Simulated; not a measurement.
Reactions of `CO[Si](C)(O)Cl`.

Program: an electronic-structure code. Geometries: PBE0-D4/def2-TZVP. ΔE: electronic, gas phase. CCSD(T)/CBS is the MP2 limit (def2-TZVPP, def2-QZVPP) plus CCSD(T) − MP2 in def2-TZVPP, frozen cores. This one scheme is used for every species, atoms too. No spin–orbit coupling; open shells (•) take unrestricted orbitals. Spin–orbit coupling would lower the free atoms: a little for Cl. For Br outer-core shells are correlated without core-valence functions, so the limit isn't a true one: a few kJ/mol of doubt a bond, and 10 to 20 or more in all where bonds break to atoms. Scalar relativity is left out up to krypton. Each species was taken in one conformer, which may not be the lowest.

Question: Order these by ΔE at CCSD(T)/CBS, lowest first. (Best estimate.)
A. `CO[Si](C)(O)Cl` + `ClB1N[SiH2]1` → `CO[Si](O)(Cl)Cl` + `CB1N[SiH2]1`
B. `CO[Si](C)(O)Cl` + HBr → `CO[Si](O)(Cl)Br` + CH₄
C. `CO[Si](C)(O)Cl` + HBr → `CO[Si](C)(O)Br` + HCl
D. `CO[Si](C)(O)Cl` + H₂ → `CO[SiH](C)Cl` + H₂O
E. `CO[Si](C)(O)Cl` → dimethyl ether + `O[Si]Cl`
F. `CO[Si](C)(O)Cl` + H₂S → `C[Si](O)(S)Cl` + CH₃OH
G. `CO[Si](C)(O)Cl` → Cl• + `CO[Si](C)O`•
H. `CO[Si](C)(O)Cl` → `CCl` + `CO[Si]O`

Answer: B (-90.3 kJ/mol), A (-16.3 kJ/mol), C (+2.6 kJ/mol), F (+51.4 kJ/mol), D (+96.3 kJ/mol), H (+327.5 kJ/mol), E (+348.5 kJ/mol), G (+514.7 kJ/mol).

Largest T1 diagnostic: 0.014, for `CO[Si]O`.

Wall times of runs on species here (2 to 13 atoms): PBE0-D4/def2-TZVPP single point (20 runs), 0.05 to 9 s each on 2 to 4 threads, plus one NVIDIA H100 GPU for 4 of the runs; PBE0-D4/def2-TZVP vibrational analysis (14 runs), 0.15 s to 2 min each on 2 to 4 threads. They ran on various AMD EPYC and Arm Neoverse processors (where recorded). Some hosts and some GPUs were shared with other jobs. The program was a development build.
